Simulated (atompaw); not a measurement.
**Cutoff test, neptunium, PAW (atompaw)**

Np (Z = 93), PAW, made with atompaw 4.2.0.5 (PBEsol, scalar-relativistic). Core [Rn], reference 5f4 6d1 7s0 7p0 (charge +2). Waves: 7s (bound, empty): rc 3.00 bohr; 7s channel at 0.05 Ry: rc 2.95 bohr; 7p (bound, empty): rc 3.00 bohr; 7p channel at 2.15 Ry: rc 3.00 bohr; 6d (bound): rc 3.00 bohr; 6d channel at 1.15 Ry: rc 3.00 bohr; 5f (bound): rc 1.70 bohr; 5f channel at 0.5 Ry: rc 3.00 bohr. Local part: bessel scheme, radius 2.90 bohr. Core correction: smooth core density matched at 1.60 bohr. Augmentation charge: sinc compensation charge, radius 2.30 bohr; PAW radius 3.00 bohr; waves and projectors: custom polynom2 7 10 vanderbiltortho.

The pseudo-atom Hamiltonian at the reference potential is diagonalised in spherical Bessel functions j_l(qr) that vanish at 20 bohr, with q² up to the cutoff. All-electron valence levels (Ry): 7s -1.1080, 7p -0.7400, 6d -1.0503, 5f -1.2883.

**Question.** How do the lowest levels (Ry) of each channel move with the cutoff, and are there ghosts?

**Answer.**

```tsv
cutoff (Ry)	s #1	s #2	p #1	p #2	d #1	f #1	Σ f·Δε (mRy)
8	-1.1074	-0.4599	-0.8056	-0.7349	-1.0327	-0.3209	3886.3
25	-1.1079	-0.4602	-0.8685	-0.7399	-1.0498	-1.2713	67.4
50	-1.1080	-0.4602	-0.8711	-0.7400	-1.0503	-1.2802	31.3
100	-1.1080	-0.4602	-0.8714	-0.7400	-1.0503	-1.2829	20.8
180	-1.1080	-0.4602	-0.8714	-0.7400	-1.0503	-1.2858	9.1
400	-1.1080	-0.4602	-0.8714	-0.7400	-1.0503	-1.2881	0.0
```

Result: ghost state, extra bound levels that the all-electron valence spectrum of the same l lacks: p at -11.9 eV (a true bound ghost makes a file unfit for plane-wave use); 10 mRy is reached at 160 Ry and 1 mRy at over 300 Ry.

The atompaw run behind this took 8.7 s (wall time) on one thread (processor not recorded).
